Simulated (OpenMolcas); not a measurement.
Co2+ (d7) in a complex was computed by SS-CASPT2, IPEA 0.25 Eh, imaginary shift 0.1 Eh with the d shell active (OpenMolcas, ANO-RCC-VDZP on the metal). Its lowest spin-free states, and all those of the highest spin:

```
2S+1  Degeneracy  E (cm-1)
   4           1         0
   4           3      5210
   4           3      8940
   2           2     16820
   2           3     17090
   2           1     18660
   2           3     20090
   4           3     20270
   2           3     22980
   2           3     23000
   2           2     24960
   2           3     26190
```

Is the site octahedral, tetrahedral or cube-like, axial, or of lower symmetry?

The states with 2S+1 = 4 have orbital degeneracies 1, 3, 3, 3. Threefold states need a cubic site. For d7 at this spin an octahedron puts the threefold T1 below the threefold T2 and a tetrahedron or cube puts the single A2 below the threefold T2, so the site is a tetrahedron or a cube, which this pattern cannot tell apart. The first gap at this spin, 5210 cm-1, is |10Dq| in ligand-field theory. The run had Co2+ with 4 ligands (hydrogen cyanide (N-bound)) in tetrahedral coordination (Td) at 1.96 Å. Ligand basis ANO-RCC-VDZP.

Roots that are degenerate in the reference are averaged as groups; the widest CASPT2 spread within a group is 540 cm-1 (the 3-fold group of multiplicity 2 near 29500 cm-1 above the lowest state of its run). Shifts and gaps below about the spread of the groups concerned are not significant. Over all roots computed the reference weight is 0.64 to 0.66; a low but even weight reflects the number of correlated electrons. A single d shell leaves out the double-shell effect, which counts most for late 3d ions, where the CASPT2 field can be off either way by tens of per cent. Ligand-to-metal charge-transfer states are missing. These CASPT2 states fit no ligand-field parameters well, so their order and spin gaps are uncertain. For late 3d ions with one d shell CASPT2 can put B and the spin-flip bands somewhat low as well as high. With one d shell and no ligand orbital active, 10Dq can be off by tens of per cent for divalent 3d ions, low with halides held by bare charges and at times high in hosts, and the orbital part of g and χT goes as 1/10Dq. No π* orbital is active, which lowers the field, and the bond length is a model value, so 10Dq can be off either way by tens of per cent, and charge-transfer states below the high d-d states are missing. Free-ion shares, where given, are those of the reference states; single-state CASPT2 does not remix them. No measured value stands beside these numbers; the geometry is a model, was not optimised and need not be the one that this ion takes.

Time and hardware: the OpenMolcas run behind this (13 atoms in its input) took 13 min on one thread of Arm Neoverse V1. The command was `OMP_NUM_THREADS=1 MOLCAS_MEM=2457 MOLCAS_PROJECT=a pymolcas a.inp > a.log`. The machine was shared, so the time is rough.
